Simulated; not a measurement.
Tm2+, 67 electrons, occupied as [Xe] 4f13.

All-electron calculation, scalar-relativistic Kohn-Sham, PBE, spin-polarised, spherical densities, finite nucleus; open shells are filled with parallel spins first (spin-orbit coupling, left out, can overturn this in heavy ions); Fermi nuclear charge, rms radius 5.2256 fm. Program: a radial shooting solver on a logarithmic mesh with Libxc functionals.

Energy parts (eV):
total: -369131.47
kinetic: 401131.78
electron-nucleus: -906239.64
Hartree: 143726.96
exchange-correlation: -7750.57

Orbitals (lengths in bohr, moments of r in powers of bohr; <r^-3> diverges for s and p1/2; r(90%) holds 90 % of the orbital's charge):
| orbital | occ. | eigenvalue (eV) | <r^4> | r(90%) | <r^-3> |
|---|---|---|---|---|---|
| 1s up | 1 | -59289.93 | 8.080e-07 | 0.0363 | - |
| 1s down | 1 | -59289.93 | 8.080e-07 | 0.0363 | - |
| 2s up | 1 | -10015.57 | 0.0001249 | 0.131 | - |
| 2s down | 1 | -10015.56 | 0.0001249 | 0.131 | - |
| 2p up | 3 | -8846.001 | 0.00009540 | 0.123 | 15130 |
| 2p down | 3 | -8845.992 | 0.00009540 | 0.123 | 15130 |
| 3s up | 1 | -2262.279 | 0.004693 | 0.324 | - |
| 3s down | 1 | -2261.840 | 0.004691 | 0.324 | - |
| 3p up | 3 | -1907.993 | 0.004970 | 0.329 | 3280 |
| 3p down | 3 | -1907.554 | 0.004967 | 0.329 | 3281 |
| 3d up | 5 | -1470.256 | 0.003888 | 0.311 | 433.2 |
| 3d down | 5 | -1469.922 | 0.003884 | 0.311 | 433.4 |
| 4s up | 1 | -457.5850 | 0.1140 | 0.715 | - |
| 4s down | 1 | -456.6766 | 0.1141 | 0.715 | - |
| 4p up | 3 | -341.1594 | 0.1514 | 0.769 | 741.7 |
| 4p down | 3 | -340.2666 | 0.1515 | 0.769 | 741.3 |
| 4d up | 5 | -186.4689 | 0.2360 | 0.860 | 82.33 |
| 4d down | 5 | -185.5919 | 0.2365 | 0.860 | 82.27 |
| 5s up | 1 | -68.1946 | 4.331 | 1.78 | - |
| 5s down | 1 | -67.7742 | 4.372 | 1.78 | - |
| 5p up | 3 | -41.6081 | 9.299 | 2.15 | 90.92 |
| 5p down | 3 | -41.3117 | 9.424 | 2.16 | 90.05 |
| 4f up | 7 | -17.9267 | 2.493 | 1.40 | 11.49 |
| 4f down | 6 | -17.1610 | 2.704 | 1.42 | 11.39 |

The highest occupied level is 4f down at -17.161 eV. The spin density at the nucleus is 0.311 e/bohr^3 (1s 0.002, 2s -0.240, 3s -3.464, 4s 0.928, 5s 3.084). The electron density at the nucleus is 1.002e+06 e/bohr^3 (large components only). The density falls to 0.001 e/bohr^3 at r = 3.32 bohr. For comparison, the ionisation energy in NIST's Atomic Spectra Database is 23.66 eV (semi-empirical). In exact Kohn-Sham theory the highest level is minus the ionisation energy, but local and semilocal functionals leave it too shallow, through self-interaction and a potential that decays too fast; potentials with the right tail come closer. Spin moment in Bohr magnetons: 1. Summed over all electrons, <r^2> = 36.63 bohr^2, which gives a Langevin (diamagnetic) susceptibility term of -29 x 10^-6 cm^3/mol.

Cost: the run behind this took 0.24 s on one thread (processor not recorded).
